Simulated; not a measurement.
Species: Tc II. Configuration: [Kr] 4d4.75 5s1 4f0.25 (fractional occupations, a model configuration).

All-electron calculation, scalar-relativistic Kohn-Sham, SCAN, spin-polarised, spherical densities, finite nucleus; open shells are filled with parallel spins first (spin-orbit coupling, left out, can overturn this in heavy ions); meta-GGA in the generalised Kohn-Sham scheme; Fermi nuclear charge, rms radius 4.4112 fm. Program: a radial shooting solver on a logarithmic mesh with Libxc functionals.

Energy parts (Ry):
| part | energy |
|---|---|
| total | -8572.55235 |
| kinetic | 8852.05087 |
| electron-nucleus | -20629.17687 |
| Hartree | 3462.57974 |
| exchange-correlation | -258.00608 |

Orbitals (lengths in bohr, moments of r in powers of bohr; <r^-3> diverges for s and p1/2; r(90%) holds 90 % of the orbital's charge):
orbital  occ.  eigenvalue (Ry)      <r^4>  r(90%)    <r^-3>
1s up       1        -1537.780  6.532e-06  0.0614         -
1s down     1        -1537.778  6.532e-06  0.0614         -
2s up       1        -221.0363   0.001197   0.231         -
2s down     1        -220.9811   0.001196   0.231         -
2p up       3        -197.6582  0.0008599   0.212      2769
2p down     3        -197.6149  0.0008595   0.212      2770
3s up       1        -39.50796    0.05972   0.611         -
3s down     1        -39.48367    0.05967   0.611         -
3p up       3        -31.76084    0.06580   0.627     469.9
3p down     3        -31.73017    0.06565   0.627     469.2
3d up       5        -19.29719    0.07053   0.636     62.62
3d down     5        -19.24234    0.07006   0.636     62.56
4s up       1         -6.39368      2.457    1.54         -
4s down     1         -6.09286      2.400    1.53         -
4p up       3         -4.27768      3.926    1.73     68.25
4p down     3         -3.94935      3.777    1.72     70.59
4d up    4.75         -1.31062      19.31    2.58     5.144
5s up       1         -1.03086      128.5    4.15         -
4f up    0.25         -0.12465      36280    17.1  0.001404

The highest occupied level is 4f up at -1.696 eV. Summed over all electrons, <r^2> = 80.12 bohr^2, which gives a Langevin (diamagnetic) susceptibility term of -63.5 x 10^-6 cm^3/mol. The density falls to 0.001 e/bohr^3 at r = 4.09 bohr.

Empty levels of this run are not shown, since the potential may be unsettled where no density lies.

Run time: the calculation behind this took 0.24 s of wall time on one thread of Arm Neoverse V2. The host was shared with other jobs, which can slow a run.
